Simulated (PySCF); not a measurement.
PySCF was given this input:
```python
from pyscf import gto, scf, dft

mol = gto.Mole()
mol.atom = '''
    F     1.332635   -1.345087   -0.099566
    C     0.893425   -0.103234   -0.222958
    F     1.694971    0.761642    0.376912
    C    -0.594255    0.119169   -0.075004
    F    -1.032315   -0.089740    1.181801
    F    -0.918852    1.369233   -0.395500
    F    -1.275887   -0.706672   -0.865007
'''
mol.basis = 'pcseg-1'
mol.charge = 0
mol.spin = 1
mol.verbose = 4
mol.build()

mf = dft.UKS(mol)
mf.xc = 'b3lyp'
mf.kernel()
mf.analyze()
```

**Question.** Estimate the dipole moment that B3LYP/pcseg-1 (PySCF) returns for this input.

**Answer.** 0.51 D

**Question.** Estimate the total energy that B3LYP/pcseg-1 returns for this input.

**Answer.** -575.2414 Eh

**Question.** Give the number of basis functions at the level B3LYP/pcseg-1.

**Answer.** 98

**Question.** Give the HOMO energy at the level B3LYP/pcseg-1.

**Answer.** -7.44 eV

These values belong to the state on which the SCF converged, which isn't shown to be the lowest.
